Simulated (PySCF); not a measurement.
Worked example: entropy of an ideal gas

Al2H4, SMILES [AlH2][AlH2].

Geometry optimised at PBE-D3(BJ)/def2-TZVP.

PBE-D3(BJ)/def2-TZVP (PySCF) gives the harmonic wavenumbers 152, 278, 278, 332, 524, 524, 719, 778, 1812, 1831, 1834, 1834 cm⁻¹ and the rotational temperatures 3.2437, 0.2145, 0.2145 K. The molar mass is 58.00 g/mol, the symmetry number 4, the spin multiplicity 1.

Question: Work out the entropy at 298.15 K and 1 atm in the rigid-rotor, harmonic-oscillator model.

Answer: 
Translation (Sackur–Tetrode at 1 atm): S = R[1.5 ln M + 2.5 ln T − 1.16487] = 159.4 J/(mol K).
Rotation: q = (√π/σ) T^1.5/√(θA θB θC) = 5900, S = R[ln q + 3/2] = 84.7 J/(mol K).
Vibration: with u = 1.4388 ν/T, each mode gives R[u/(e^u − 1) − ln(1 − e^−u)]:
```
ν (cm⁻¹)  modes     u  S (J/(mol K))
--------  -----  ----  -------------
152           1  0.73          11.08
278           2  1.34          12.94
332           1  1.60           5.23
524           2  2.53           5.03
719           1  3.47           1.19
778           1  3.75           0.95
1812          1  8.74           0.01
1831          1  8.84           0.01
1834          2  8.85           0.02
```
These are all the modes. Sum 36.5 J/(mol K).
Spin: R ln 1 = 0.0 J/(mol K).
Total 280.5 J/(mol K); the program's own thermochemistry gives 280.5. Translation makes up 57 % and vibration 13 %. Anharmonicity, hindered rotation and orbital degeneracy are left out.
